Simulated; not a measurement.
Consider the germylene formation by 1,1-elimination: `C[CH](F)[GeH3]` → `CCF` + `[GeH2]`.

Calculated with an electronic-structure code (gas phase, PBE0-D4/def2-TZVP geometries, no zero-point term in ΔE). CCSD(T)/CBS is the MP2 limit (def2-TZVPP, def2-QZVPP) plus CCSD(T) − MP2 in def2-TZVPP, frozen cores. Functionals use def2-TZVPP. For Ge outer-core shells are correlated without core-valence functions, which leaves a few kJ/mol of doubt a bond. Scalar relativity is left out up to krypton.

| level | ΔE (kJ/mol) |
| --- | --- |
| r2SCANh-D4 | 150.0 |
| CAM-B3LYP-D4 | 131.3 |
| BLYP | 95.4 |
| BHLYP | 116.0 |
| MP2/def2-TZVPP | 156.8 |
| CCSD/def2-TZVPP | 135.2 |
| HF/CBS(def2) | 97.2 |
| MP2/CBS(def2) | 154.0 |

What does CCSD(T)/CBS give? (An estimate is asked.)

The calculation gave: +138.9 kJ/mol. The listed levels differ from it by 11.1, -7.6, -43.5, -22.9, 17.9, -3.7, -41.7, 15.1 kJ/mol.

What do rigid-rotor, harmonic-oscillator terms from PBE0-D4/def2-TZVP frequencies (298.15 K, 1 bar) make of the CCSD(T)/CBS value? (An estimate is asked.)

Computed: ΔZPE = -4.5 kJ/mol, ΔH = +137.9 kJ/mol, ΔS = 153 J/(mol·K), ΔG = +92.4 kJ/mol.

Largest T1 diagnostic among the species: 0.012.

From BLYP to BHLYP (50 % exact exchange), in def2-TZVPP and without D4, ΔE moves by +20.6 kJ/mol. In def2-TZVPP, CCSD(T) changes the Hartree–Fock value by +43.0 kJ/mol (the triples alone add +6.5 kJ/mol) and MP2 changes it by +58.1 kJ/mol.

CCSD(T)/CBS has its own doubt, a few kJ/mol and more with outer-core shells, so smaller differences from it don't rank the levels.

Wall-clock times of runs on species here (3 to 11 atoms): PBE0-D4/def2-TZVPP single point (3 runs), 0.55 to 3.5 s each; r2SCANh-D4/def2-TZVPP single point (3 runs), 1.1 to 5.5 s each; CCSD(T)/def2-TZVPP single point (3 runs), 1.2 s to 2.7 min each; PBE0-D4/def2-TZVP vibrational analysis (3 runs), 3 s to 2 min each. They ran on 2 to 4 threads of Arm Neoverse V2 (where recorded). Some hosts were shared with other jobs. The program was a development build.
